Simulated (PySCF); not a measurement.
Compound: Ga(OCMe2)Cl3, C3H6Cl3GaO.
Z-matrix (Å and degrees, PBE0-D3(BJ)/def2-SVP geometry), rows numbered from 1:
```
Ga
O   1  2.0160
C   2  1.2347  1  130.86
C   3  1.4866  2  118.47  1   177.09
C   3  1.4852  2  121.78  1    -2.50
H   4  1.1017  3  109.55  2   124.28
H   4  1.1026  3  108.81  2  -119.75
H   4  1.0959  3  110.96  2     1.76
H   5  1.1037  3  108.12  2    57.99
H   5  1.1031  3  108.46  2   -55.98
H   5  1.0957  3  112.87  2  -179.20
Cl  1  2.1662  2  100.93  3    61.59
Cl  1  2.1666  2  100.11  3   -56.58
Cl  1  2.1405  2  101.84  3  -176.44
```

Jobs on this species (14 atoms, 114 electrons) with PySCF (density fitting). Hardware of each: Arm Neoverse V1, one thread, no GPU (shared host). The host was shared with other jobs, so the times are rough. Peak memory is the resident size of the whole Python process, interpreter and libraries included.

Question: Rank these jobs by wall time, shortest first.
A. CAM-B3LYP/def2-SVPD; 15 singlets by full TDDFT, 4 Tamm–Dancoff triplets, polarisability, density and orbital grids written; 250 basis functions
B. delta-SCF UKS SCAN, pcX-2 on the ionised atom, pcseg-1 elsewhere, spin-free X2C; ΔSCF core ionisation, 5 holes; 209 basis functions
C. PBE0-D3(BJ)/def2-SVP, grid level 1; geometry optimisation from a GFN2-xTB start shaken at random; 172 basis functions

Answer: B (81 s), A (2.2 min), C (4.7 min).

All jobs:

```
                                                             level and settings                                                                                                   work  basis functions  SCF cycles  wall time  peak memory
                                                B3LYP/pcSseg-1 (pcSseg-2 on Ga)                                                                                             shieldings              233          12       51 s      1.5 GiB
                                                  PBE/pcSseg-1 (pcSseg-2 on Ga)                                                                                             shieldings              233          13       57 s      1.1 GiB
                                                 PBE0/pcSseg-1 (pcSseg-2 on Ga)                             shieldings, charges and field gradients, density and orbital grids written              233          12       68 s      1.5 GiB
delta-SCF UKS SCAN, pcX-2 on the ionised atom, pcseg-1 elsewhere, spin-free X2C                                                                          ΔSCF core ionisation, 5 holes              209          93       81 s     0.83 GiB
                                                            CAM-B3LYP/def2-SVPD  15 singlets by full TDDFT, 4 Tamm–Dancoff triplets, polarisability, density and orbital grids written              250          12    2.2 min      1.5 GiB
                                             PBE0-D3(BJ)/def2-SVP, grid level 1                                           geometry optimisation from a GFN2-xTB start shaken at random              172          86    4.7 min     0.76 GiB
```

Q: What do all jobs in the table cost together?

A: About 11 min; the longest takes about 42 % of that, and about 5.5 times as long as the shortest.
